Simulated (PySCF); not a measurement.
Choosing a molecule for a target property.

Each SMILES stands for a single optimised conformer of the isolated species, non-relativistic unless stated. Electronic properties by PySCF.

The conformers computed, where there is a choice (atom-mapped SMILES and torsion angles):
- `[CH3:1][C:2]#[C:3][CH2:4][S:5][S:6][CH3:7]`: C3–C4–S5–S6 -76°, C4–S5–S6–C7 90°
- `[CH3:1][SiH2:2][O:3][Si@H:4]([CH3:5])[C:6]#[N:7]`: C1–Si2–O3–Si4 22°, Si2–O3–Si4–C5 120°
- `[CH3:1][Si@@H:2]([PH2:3])[Si@@H:4]([OH:5])[O:6][SiH3:7]`: C1–Si2–Si4–O5 -2°, Si2–Si4–O6–Si7 29°, H–P3–Si2–C1 76°, H–P3–Si2–C1 169°, H–O5–Si4–Si2 163°
- `[CH3:1][O:2][CH2:3][SiH2:4][SiH2:5][C:6]#[N:7]`: C1–O2–C3–Si4 -168°, O2–C3–Si4–Si5 32°, C3–Si4–Si5–C6 41°
- `[N:1]#[C:2][CH2:3][S:4][SiH3:5]`: C2–C3–S4–Si5 61°

(1) Wanted: HOMO–LUMO gap below 8.7 eV (CAM-B3LYP/def2-SVPD) and dipole moment above 3.2 D (CAM-B3LYP/def2-SVPD), at GFN2-xTB geometries. Which candidate meets both?
A. `C[Si@@H](P)[Si@@H](O)O[SiH3]`
B. `COC[SiH2][SiH2]C#N`
C. `N#Cc1ccsc1`
D. `C[SiH2]O[Si@H](C)C#N`
E. `C(C#CC)SSC`

(2) Wanted: electronic spatial extent ⟨r²⟩ about the centre of nuclear charge between 800 bohr² and 1000 bohr² (CAM-B3LYP/def2-SVPD) and smallest rotational constant below 2 GHz (GFN2-xTB), at GFN2-xTB geometries. Which candidate meets both?
A. `N#Cc1ccsc1`
B. `CC#CCSSC`
C. `COC[SiH2][SiH2]C#N`
D. `C1=N[SiH2]SC1`
E. `N#CCS[SiH3]`

(3) Wanted: lowest singlet excitation between 5.8 eV and 7 eV (TDDFT CAM-B3LYP/def2-SVPD) and HOMO energy above -9 eV (CAM-B3LYP/def2-SVPD), at GFN2-xTB geometries. Which candidate meets both?
A. `C[Si@@H](P)[Si@@H](O)O[SiH3]`
B. `N#Cc1ccsc1`
C. `COC[SiH2][SiH2]C#N`
D. `C(C#CC)SSC`
E. `C[SiH2]O[Si@H](C)C#N`

(4) Wanted: static isotropic polarisability between 76 au and 110 au (CAM-B3LYP/def2-SVPD) and lowest triplet excitation (Tamm–Dancoff) above 4.6 eV (TDA CAM-B3LYP/def2-SVPD), at GFN2-xTB geometries. Which candidate meets both?
A. `CC#CCSSC`
B. `[SiH3]SCC#N`
C. `N#Cc1ccsc1`
D. `C1=N[SiH2]SC1`
E. `[SiH2](C)O[Si@H](C)C#N`
F. `O[Si@@H](O[SiH3])[Si@@H](C)P`

Answers

(1) C. Computed values:
```csv
species,HOMO–LUMO gap,dipole moment
N#Cc1ccsc1,8.42 eV,4.29 D
C(C#CC)SSC,8.55 eV,2.54 D
C[Si@@H](P)[Si@@H](O)O[SiH3],8.76 eV,1.76 D
COC[SiH2][SiH2]C#N,9.79 eV,3.37 D
C[SiH2]O[Si@H](C)C#N,10.55 eV,3.08 D
```

(2) A. Computed values:
| species | electronic spatial extent ⟨r²⟩ about the centre of nuclear charge | smallest rotational constant |
| --- | --- | --- |
| C1=N[SiH2]SC1 | 572 bohr² | 2.208 GHz |
| N#CCS[SiH3] | 733 bohr² | 1.647 GHz |
| N#Cc1ccsc1 | 868 bohr² | 1.246 GHz |
| COC[SiH2][SiH2]C#N | 1219 bohr² | 1.043 GHz |
| CC#CCSSC | 1410 bohr² | 0.828 GHz |

(3) A. Computed values:
```csv
species,lowest singlet excitation,HOMO energy
C(C#CC)SSC,4.96 eV,-7.95 eV
N#Cc1ccsc1,5.62 eV,-8.89 eV
C[Si@@H](P)[Si@@H](O)O[SiH3],5.93 eV,-8.27 eV
COC[SiH2][SiH2]C#N,6.90 eV,-9.41 eV
C[SiH2]O[Si@H](C)C#N,7.07 eV,-10.09 eV
```

(4) E. Computed values:
| species | static isotropic polarisability | lowest triplet excitation (Tamm–Dancoff) |
| --- | --- | --- |
| C1=N[SiH2]SC1 | 71.6 au | 4.05 eV |
| [SiH3]SCC#N | 73.8 au | 4.89 eV |
| N#Cc1ccsc1 | 77.6 au | 3.65 eV |
| [SiH2](C)O[Si@H](C)C#N | 89.8 au | 6.00 eV |
| CC#CCSSC | 101.6 au | 4.34 eV |
| O[Si@@H](O[SiH3])[Si@@H](C)P | 125.1 au | 5.22 eV |

Timing: 7 timed runs behind this (TDDFT CAM-B3LYP/def2-SVPD; inputs of 10 to 18 atoms) took 23 s to 1.8 min of wall time each (median 64 s), on one thread of various AMD EPYC, Arm Neoverse and Intel Xeon processors (where recorded). Some hosts were shared, so the times are rough.
